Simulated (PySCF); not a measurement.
Ga(F)(Me)2(OH2) (C2H8FGaO), SMILES O.[CH3][Ga]([CH3])[F] (of its parts, which are bonded in the computed structure), neutral, multiplicity 1. Atoms are numbered in the order given.

```xyz
13

Ga     0.1074     0.2220     0.0727
F      0.9849    -0.7990    -1.1651
C      0.7358    -0.1661     1.8921
H      1.1245    -1.1936     1.9631
H     -0.0654    -0.0371     2.6367
H      1.5541     0.5167     2.1691
C     -0.7370     1.7888    -0.7361
H     -1.4400     2.2795    -0.0466
H     -1.2828     1.4934    -1.6443
H      0.0284     2.5260    -1.0242
O     -1.2794    -1.4057    -0.2843
H     -1.2833    -2.0559     0.4293
H     -0.5869    -1.7101    -0.9121
```

Coordinates come from a PBE0-D3(BJ)/def2-SVP optimisation.

All values below come from B3LYP/def2-TZVP (PySCF).

The molecule is in vacuum.

total energy: -2181.19528 hartree
highest occupied level: -7.41 eV
lowest empty level: -0.26 eV
orbital gap: 7.15 eV
dipole moment: 2.66 D
quadrupole, principal values (traceless, Buckingham form, about the centre of nuclear charge): -7.32, -3.71, 11.02 D·Å
mean static polarisability: 59.0 bohr³ (8.74 Å³)
polarisability, principal values: 51.1, 57.2, 68.7 bohr³
